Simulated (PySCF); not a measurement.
BClH5NO2Si, SMILES [SiH2](NB(O)O)Cl. Atoms are numbered in the order given.

```xyz
11

Si    -0.6572     0.8326     0.0000
Cl     0.4122     2.6107     0.0000
N      0.5297    -0.4314     0.0000
B      0.1715    -1.8127     0.0000
O      1.1536    -2.7729     0.0000
O     -1.1859    -2.0705     0.0000
H     -1.5084     0.8270     1.2158
H     -1.5084     0.8270    -1.2158
H      1.5137    -0.1869     0.0000
H      0.8390    -3.6809     0.0000
H     -1.4483    -2.9942     0.0000
```

Coordinates come from a ωB97X-D3(BJ)/def2-SVP optimisation. This is a generated structure with no PubChem entry under its InChIKey; it may be hypothetical. Other conformers were not sampled.

Method: PBE/def2-TZVP in PySCF.

ESP charges are fitted to the potential on shells at 1.4 to 2.0 van der Waals radii. Atomic charges (e):

```json
[
 {"atom": "Si1", "Mulliken": "0.39", "ESP fit": "0.07", "IAO": "0.92", "Löwdin": "-0.06", "meta-Löwdin": "?"},
 {"atom": "Cl2", "Mulliken": "-0.25", "ESP fit": "-0.13", "IAO": "-0.33", "Löwdin": "0.20", "meta-Löwdin": "-0.30"},
 {"atom": "N3", "Mulliken": "-0.35", "ESP fit": "-0.41", "IAO": "-0.73", "Löwdin": "0.06", "meta-Löwdin": "?"},
 {"atom": "B4", "Mulliken": "0.26", "ESP fit": "0.53", "IAO": "0.49", "Löwdin": "-1.10", "meta-Löwdin": "?"},
 {"atom": "O5", "Mulliken": "-0.39", "ESP fit": "-0.65", "IAO": "-0.55", "Löwdin": "0.19", "meta-Löwdin": "-0.52"},
 {"atom": "O6", "Mulliken": "-0.41", "ESP fit": "-0.57", "IAO": "-0.56", "Löwdin": "0.19", "meta-Löwdin": "-0.53"},
 {"atom": "H7", "Mulliken": "-0.03", "ESP fit": "0.02", "IAO": "-0.13", "Löwdin": "-0.03", "meta-Löwdin": "-0.10"},
 {"atom": "H8", "Mulliken": "-0.03", "ESP fit": "0.02", "IAO": "-0.13", "Löwdin": "-0.03", "meta-Löwdin": "-0.10"},
 {"atom": "H9", "Mulliken": "0.22", "ESP fit": "0.31", "IAO": "0.29", "Löwdin": "0.20", "meta-Löwdin": "0.26"},
 {"atom": "H10", "Mulliken": "0.30", "ESP fit": "0.42", "IAO": "0.36", "Löwdin": "0.20", "meta-Löwdin": "?"},
 {"atom": "H11", "Mulliken": "0.30", "ESP fit": "0.39", "IAO": "0.36", "Löwdin": "0.20", "meta-Löwdin": "?"}
]
```

Question: Some entries are withheld; supply them. (Estimate from the structure and the level; the computed values follow.)

Answer: 
- Si1, meta-Löwdin: 0.77
- N3, meta-Löwdin: -0.59
- B4, meta-Löwdin: 0.42
- H10, meta-Löwdin: 0.34
- H11, meta-Löwdin: 0.34

Computed Mayer and Wiberg (Löwdin basis) orders of the bonds:
```json
[
 {"bond": "Si1–Cl2", "Mayer": "1.15", "Wiberg": "1.81"},
 {"bond": "Si1–N3", "Mayer": "1.12", "Wiberg": "1.31"},
 {"bond": "N3–B4", "Mayer": "1.24", "Wiberg": "1.62"},
 {"bond": "B4–O5", "Mayer": "1.33", "Wiberg": "1.96"},
 {"bond": "B4–O6", "Mayer": "1.28", "Wiberg": "1.91"},
 {"bond": "Si1–H7", "Mayer": "0.92", "Wiberg": "0.93"},
 {"bond": "Si1–H8", "Mayer": "0.92", "Wiberg": "0.93"},
 {"bond": "N3–H9", "Mayer": "0.89", "Wiberg": "0.83"},
 {"bond": "O5–H10", "Mayer": "0.88", "Wiberg": "0.96"},
 {"bond": "O6–H11", "Mayer": "0.89", "Wiberg": "0.96"}
]
```
